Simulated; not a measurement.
One change: `C[C](F)(Cl)[GeH3]` becomes `C[C](F)(F)[GeH3]`.

PBE0-D4/def2-TZVP geometries, multiplicity 1.

Scalar relativity is left out up to krypton.

| property | `C[C](F)(Cl)[GeH3]` |
| --- | --- |
| LUMO energy (PBE0/def2-TZVPP) / eV | 0.21 |
| HOMO energy (PBE0/def2-TZVPP) / eV | -8.09 |
| size of the dipole moment (PBE/def2-TZVPP) / D | 1.88 |
| HOMO–LUMO gap (B3LYP/def2-TZVPP) / eV | 7.83 |
| HOMO–LUMO gap (PBE/def2-TZVPP) / eV | 5.98 |
| HOMO energy (ωB97M-V/def2-TZVPP) / eV | -10.30 |

(1) Give the same properties after the change, and the shifts. (Estimate.)

## Answers

(1) The calculation gave: 
```json
{"property": "LUMO energy (PBE0/def2-TZVPP) / eV", "`C[C](F)(F)[GeH3]`": "0.62", "shift": "0.41"}
{"property": "HOMO energy (PBE0/def2-TZVPP) / eV", "`C[C](F)(F)[GeH3]`": "-8.34", "shift": "-0.25"}
{"property": "size of the dipole moment (PBE/def2-TZVPP) / D", "`C[C](F)(F)[GeH3]`": "1.84", "shift": "-0.04"}
{"property": "HOMO–LUMO gap (B3LYP/def2-TZVPP) / eV", "`C[C](F)(F)[GeH3]`": "8.48", "shift": "0.65"}
{"property": "HOMO–LUMO gap (PBE/def2-TZVPP) / eV", "`C[C](F)(F)[GeH3]`": "6.71", "shift": "0.73"}
{"property": "HOMO energy (ωB97M-V/def2-TZVPP) / eV", "`C[C](F)(F)[GeH3]`": "-10.58", "shift": "-0.28"}
```

With PBE0 the HOMO falls by 0.25 eV and the LUMO rises by 0.41 eV, so the gap widens by about 0.66 eV. PBE moves the HOMO by -0.14 eV and ωB97M-V by -0.28 eV. Dipoles are sizes alone; their direction can turn.

B3LYP here is the variant with VWN-RPA as its local correlation; programs differ in this.

Positive LUMOs are unbound, so they and the gaps depend on the basis.

Wall-clock times of runs on species here (11 atoms): PBE0-D4/def2-TZVPP single point (2 runs), 3.6 to 7.5 s each on 2 to 4 threads; PBE0-D4/def2-TZVP relaxation (2 runs), 12 to 30 s each on 2 to 4 threads, plus one NVIDIA H100 GPU for one of the runs; wB97M-V/def2-TZVPP single point (2 runs), 13 to 29 s each on 2 to 4 threads. They ran on AMD EPYC 7R13 or Arm Neoverse V2. The hosts and some GPUs were shared with other jobs. The program was a development build.
